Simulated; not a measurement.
All-electron atom: Ac1.5+ in [Rn] 6d(up 0.5, down 0.5) 7s(up 0.5, down 0) (fractional occupations, a model configuration). Method: scalar-relativistic Kohn-Sham, BLYP, spin-polarised, spherical densities, finite nucleus; Fermi nuclear charge, rms radius 5.6697 fm; computed with a radial shooting solver on a logarithmic mesh with Libxc functionals.

Unscreened Slater integrals over Kohn-Sham orbitals (hartree). They are taken over the spin-up orbitals.

F0(6d,6d): 0.29181
F2(6d,6d): 0.15478
F4(6d,6d): 0.10289
F0(6d,7s): 0.25387
G2(6d,7s): 0.10034
F0(6d,6p): 0.34410
F2(6d,6p): 0.15773
G1(6d,6p): 0.16463
G3(6d,6p): 0.10330
F0(6d,6s): 0.35775
G2(6d,6s): 0.076908
F0(7s,7s): 0.23237
F0(7s,6p): 0.28082
G1(7s,6p): 0.030562
F0(7s,6s): 0.28823
G0(7s,6s): 0.013244
F0(6p,6p): 0.45792
F2(6p,6p): 0.25021
F0(6p,6s): 0.50009
G1(6p,6s): 0.31260
F0(6s,6s): 0.56260

Derived for the open shells (J is the average intra-shell exchange parameter used in DFT+U). 6d: Racah B = F2/49 - 5 F4/441 = 0.001992 hartree, C = 35 F4/441 = 0.008166 hartree, C/B = 4.10, F4/F2 = 0.665, J = (F2 + F4)/14 = 0.01841 hartree.

Run time: the calculation behind this needed 0.45 s on one thread (processor not recorded).
